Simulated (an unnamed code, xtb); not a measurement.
Two isomers of CH7NO2Si2

We compare I, `O=C[SiH2]N[SiH2]O`, a singlet, with II, `O=CN([SiH3])[SiH2]O`, a singlet. Both are isolated molecules in the gas phase, relaxed with r2SCAN-D4/def2-SVP; each stands in its lowest conformer found.

Energies in hartree; the thermal terms are from GFN2-xTB frequencies at re-optimised GFN2-xTB minima (ideal gas, soft modes damped towards free rotors, one conformer each, 298.15 K, 1 atm) and include the zero-point energy:

|  | I | II |
| --- | --- | --- |
| E, CCSD(T)/def2-SVP | −824.627757 | −824.651441 |
| E, MP2/def2-SVP | −824.547725 | −824.572755 |
| E, MP2/def2-TZVPP | −825.286912 | −825.305909 |
| zero-point energy | 0.080229 | 0.079835 |
| H(298 K) − E | 0.090377 | 0.089920 |
| G(298 K) − E | 0.046325 | 0.046076 |

Problem. Correct the CCSD(T) difference for the basis set by the MP2 change, then work out ΔE, ΔE₀, ΔH and ΔG for I → II in kJ/mol (1 Eh = 2625.50 kJ/mol) and the equilibrium ratio [II]/[I].

Solution. 1. Differences II − I: CCSD(T) −0.023684, MP2 in the small set −0.025030, MP2 in the large set −0.018997 Eh.
2. ΔE = −0.023684 + (−0.018997 − (−0.025030)) = −0.017651 Eh = −46.34 kJ/mol.
3. ΔE₀ = ΔE + ΔZPE = −0.017651 + (−0.000394) Eh = −47.38 kJ/mol.
4. ΔH = ΔE + (−0.000457) Eh = −47.54 kJ/mol.
5. ΔG = ΔE + (−0.000249) Eh = −47.00 kJ/mol, so ΔS = (ΔH − ΔG)/T = −1.8 J/(mol K).
6. kT = 0.9442 mEh, so K = [II]/[I] = exp(−ΔG/kT) = exp(+18.96) ≈ 1.7 × 10^8.

Structure II is favoured at this temperature. An error of 4 kJ/mol in ΔG would change K by a factor of 5. The basis-set step is large, which makes the value less sure. Mirror images and further conformers aren't counted.

As drawn, II has 1 C–N, 1 Si–H in place of 1 C–Si, 1 N–H.

Other levels gave ΔE = −143.7 (GFN2-xTB); −41.7 (HF/STO-3G, GFN2-xTB geometries); −59.0 (r2SCAN-D4/def2-SVP//GFN2-xTB); −64.6 (r2SCAN-D4/def2-SVP); −63.9 (HF/def2-SVP); −65.7 (MP2/def2-SVP); −62.2 (CCSD(T)/def2-SVP) kJ/mol. The correlated steps freeze 14 core orbitals. Programs: unnamed code, xtb 6.7.1.

Wall-clock times with 13 atoms in the input: unnamed code (10 runs), 1.5 s to 2.3 min each. They ran on 2 threads of AMD EPYC (Zen 3). The hosts were shared, and the unnamed code was a development build.
